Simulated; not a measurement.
`CN[SiH2]CN` + NH₃ → `NC[SiH2]N` + CH₃NH₂  (ligand exchange at the Si–N bond)

Gas-phase electronic energies from the program, PBE0-D4/def2-TZVP geometries. CBS: MP2 limit from def2 TZ/QZ plus the TZ coupled-cluster correction, frozen cores. This one scheme is used for every species. DFT in def2-TZVPP. B3LYP here is the variant with VWN-RPA as its local correlation; programs differ in this. One conformer a species, not always the lowest.

```json
{"level": "PBE-D4", "ΔE (kcal/mol)": "0.2", "difference from CCSD(T)/CBS": "0.0"}
{"level": "r2SCAN-D4", "ΔE (kcal/mol)": "-0.2", "difference from CCSD(T)/CBS": "-0.4"}
{"level": "ωB97M-V", "ΔE (kcal/mol)": "0.0", "difference from CCSD(T)/CBS": "-0.2"}
{"level": "B3LYP", "ΔE (kcal/mol)": "-1.2", "difference from CCSD(T)/CBS": "-1.4"}
{"level": "HF/def2-TZVPP", "ΔE (kcal/mol)": "-1.9", "difference from CCSD(T)/CBS": "-2.1"}
{"level": "MP2/def2-TZVPP", "ΔE (kcal/mol)": "0.4", "difference from CCSD(T)/CBS": "0.2"}
{"level": "SCS-MP2/def2-TZVPP", "ΔE (kcal/mol)": "-0.1", "difference from CCSD(T)/CBS": "-0.3"}
{"level": "CCSD(T)/def2-TZVPP", "ΔE (kcal/mol)": "0.1", "difference from CCSD(T)/CBS": "-0.1"}
{"level": "MP2/def2-QZVPP", "ΔE (kcal/mol)": "0.4", "difference from CCSD(T)/CBS": "0.2"}
{"level": "HF/CBS(def2)", "ΔE (kcal/mol)": "-1.8", "difference from CCSD(T)/CBS": "-2.0"}
{"level": "CCSD(T)/CBS", "ΔE (kcal/mol)": "0.2", "difference from CCSD(T)/CBS": "0"}
```

Largest T1 diagnostic among the species: 0.010.

The D4 term adds +1.5 kcal/mol with B3LYP and +0.9 kcal/mol with PBE0; it sums over pairs of atoms, weighted by their polarisabilities, and B3LYP, whose exchange is more repulsive, gets the larger term. In def2-TZVPP, CCSD(T) changes the Hartree–Fock value by +2.0 kcal/mol (the triples alone add +0.3 kcal/mol) and MP2 changes it by +2.2 kcal/mol.

CCSD(T)/CBS has its own doubt, a few kJ/mol and more with outer-core shells, so smaller differences from it don't rank the levels.

Wall-clock times of runs on species here (4 to 15 atoms): PBE-D4/def2-TZVPP single point (4 runs), 1.1 to 4 s each on 2 to 4 threads; B97M-V/def2-TZVPP single point (2 runs), 1.2 to 3.6 s each on 2 threads; wB97M-V/def2-TZVPP single point (4 runs), 1.9 to 19 s each on 2 to 4 threads; CCSD(T)/def2-QZVPP single point, 10 s on 2 threads; MP2/def2-QZVPP single point (3 runs), 4.9 to 44 s each on 2 to 4 threads; CCSD(T)/def2-TZVPP single point (4 runs), 1.6 s to 20 min each on 2 to 4 threads. They ran on various AMD EPYC and Arm Neoverse processors (where recorded). Some hosts were shared, and the program was a development build.
